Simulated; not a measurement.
Series: Si29H36, surface. All species are isolated molecules in the gas phase. Each species was relaxed from one start; no search for lower structures was made at this level.

The numbers are results of an electronic-structure code with CAM-B3LYP-D3(BJ)/def2-SVP // PBE-D3(BJ)/def2-SVP, not measurements. All candidates: neutral, multiplicity 1.

```json
{
  "dipole_moment": "4.93 D",
  "LUMO": "-1.47 eV",
  "HOMO–LUMO gap": "5.70 eV"
}
```

Question: Say which member has these values.
A) Si29H34S (one Si=S double bond)
B) Si29H35-Cl
C) Si29H36 nanodot
D) Si29H35-CH3

Answer: A, Si29H34S (one Si=S double bond). The others give Si29H35-CH3: 0.90 D, -0.63 eV, 7.54 eV; Si29H35-Cl: 1.55 D, -0.77 eV, 7.48 eV; Si29H36 nanodot: 0.00 D, -0.66 eV, 7.57 eV
